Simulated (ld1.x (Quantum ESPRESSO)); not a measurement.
# PBE TM dataset for phosphorus, scalar-relativistic all-electron reference.

ld1.x (Quantum ESPRESSO) 7.5 input, shortened:

```
&input
   title='P', zed=15., rel=1, dft='PBE', iswitch=3,
   config='[Ne] 3s1.5 3p3.5 3d-2'
 /
 &inputp
   pseudotype=2, tm=.true., lloc=0,
   nlcc=.false.
 /
3
3P  2  1   3.50   0.00  1.20  1.20  0.0
3D  3  2  -2.00   0.20  1.25  1.25  0.0
3S  1  0   1.50   0.00  1.40  1.40  0.0
 &test
   configts(1)='3s1.5 3p3.5'
 /
```

All-electron outer shells of the reference configuration (PBE, scalar-relativistic, ld1.x):

```tsv
shell	level (eV)	outermost node (bohr)	outermost maximum (bohr)
2s	-174.77	0.14	0.42
2p	-125.27	–	0.36
3s	-14.33	0.65	1.58
3p	-5.80	0.64	1.83
```

What the tests gave:

- Cutoffs needed: 70 Ry and 110 Ry (the cutoffs (Ry, on a coarse ladder) from which the occupation-weighted sum of valence levels, in a spherical-Bessel basis at the reference potential, stays within 10 and 1 mRy of its value at 400 Ry)
- Ghost test: no extra level below or beside the all-electron valence levels (p, d, s, f tested) (spherical-Bessel basis up to 400 Ry, 20 bohr box)
- Largest excitation error: +161 meV (all-electron minus pseudo) for 3s1 3p0, out of 7 test configurations

Generation and tests took about 1.3 s on one core of a shared server CPU.
